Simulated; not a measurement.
## Redistribution: C3H2ClF3 + CHBr2F → C3H3F3 + CBr2ClF

Gas-phase species: C3H2ClF3 `F/C(Cl)=C\C(F)F`, singlet; CHBr2F (dibromofluoromethane) `FC(Br)Br`, singlet; C3H3F3 `F/C=C/C(F)F`, singlet; CBr2ClF (dibromochlorofluoromethane) `FC(Cl)(Br)Br`, singlet. The partners trade Cl for H; both sit on C, so the bond types are kept.

Shapes, held fixed at every level: PBE0-D4/def2-TZVP. Flexible molecules stand in one conformer, not always the lowest. Programs: an electronic-structure code. The zero-point and thermal change to 298 K, harmonic and unscaled (PBE0-D4/def2-TZVP), is -2.4 kJ/mol.

```csv
level,kind,ΔH(298 K) (kJ/mol),less CCSD(T)/def2-TZVPP
SPW92/def2-TZVPP,LDA,+24.6,+1.0
PBE-D4/def2-TZVPP,GGA,+25.2,+1.6
r2SCAN-D4/def2-TZVPP,meta-GGA,+25.8,+2.2
MP2/def2-SVP,perturbation theory,+19.7,-3.9
MP2/def2-TZVPP,perturbation theory,+21.3,-2.3
CCSD(T)/def2-SVP,coupled cluster or CI,+20.7,-2.9
CCSD/def2-TZVPP,coupled cluster or CI,+25.0,+1.4
CCSD(T)/def2-TZVPP,coupled cluster or CI,+23.6,0.0
```

The highest level, CCSD(T)/def2-TZVPP, gives ΔH(298 K) = +23.6 kJ/mol; the levels span +19.7 to +25.8. The column of differences is taken from that level and isn't an error. No measured value is set beside it here. Relativity is left out for Br. Outer-core shells of Br are correlated, in sets that cover them unevenly.

Cost: 24 timed runs behind this (inputs of 5 to 9 atoms) needed 0.8 s to 5.4 min of wall time each (median 4.4 s), on 4 threads of Arm Neoverse V1 or Arm Neoverse V2 (where recorded). Some hosts were shared with other jobs. The program was a development build.
